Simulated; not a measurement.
Results of a calculation; reference values are marked as such.
Q: The mean radii <r> (bohr) of the occupied orbitals of an atom or ion are listed with their occupations. Level of theory: Dirac Kohn-Sham, BLYP, spin-unpolarised, spherical densities, finite nucleus; Fermi nuclear charge, rms radius of each element as measured or else 0.836 A^(1/3) + 0.57 fm (a radial shooting solver on a logarithmic mesh with Libxc functionals).

| orbital | occ. | <r> |
|---|---|---|
| 1s1/2 | 2 | 0.009826 |
| 2s1/2 | 2 | 0.04027 |
| 2p1/2 | 2 | 0.03121 |
| 2p3/2 | 4 | 0.04461 |
| 3s1/2 | 2 | 0.1068 |
| 3p1/2 | 2 | 0.09861 |
| 3p3/2 | 4 | 0.1225 |
| 3d3/2 | 4 | 0.1044 |
| 3d5/2 | 6 | 0.1109 |
| 4s1/2 | 2 | 0.2292 |
| 4p1/2 | 2 | 0.2245 |
| 4p3/2 | 4 | 0.2681 |
| 4d3/2 | 4 | 0.2595 |
| 4d5/2 | 6 | 0.2711 |
| 4f5/2 | 6 | 0.2503 |
| 4f7/2 | 8 | 0.2557 |
| 5s1/2 | 2 | 0.4538 |
| 5p1/2 | 2 | 0.4609 |
| 5p3/2 | 4 | 0.5466 |
| 5d3/2 | 4 | 0.5783 |
| 5d5/2 | 6 | 0.6040 |
| 6s1/2 | 2 | 0.9307 |
| 6p1/2 | 2 | 0.9938 |
| 5f5/2 | 6 | 0.7032 |
| 5f7/2 | 8 | 0.7203 |
| 6p3/2 | 4 | 1.232 |
| 6d3/2 | 4 | 1.668 |
| 7s1/2 | 2 | 2.476 |
| 6d5/2 | 6 | 1.832 |

Name the element and its charge. Open shells, if any, are shared by 2j + 1.

A: Z = 112, copernicium, charge 0: Cn in [Rn] 5f14 6d10 7s2. The 1s radius gives Z: for a bare nucleus <r> = (2 gamma + 1)/(2Z) with gamma = sqrt(1 - (Z/c)^2), 0.009609 bohr for Z = 112, and screening makes it slightly larger (0.009826 here). The occupations add up to 112, and the charge is Z minus that.

Cost: the calculation behind this needed 0.16 s of wall time on one thread (processor not recorded).
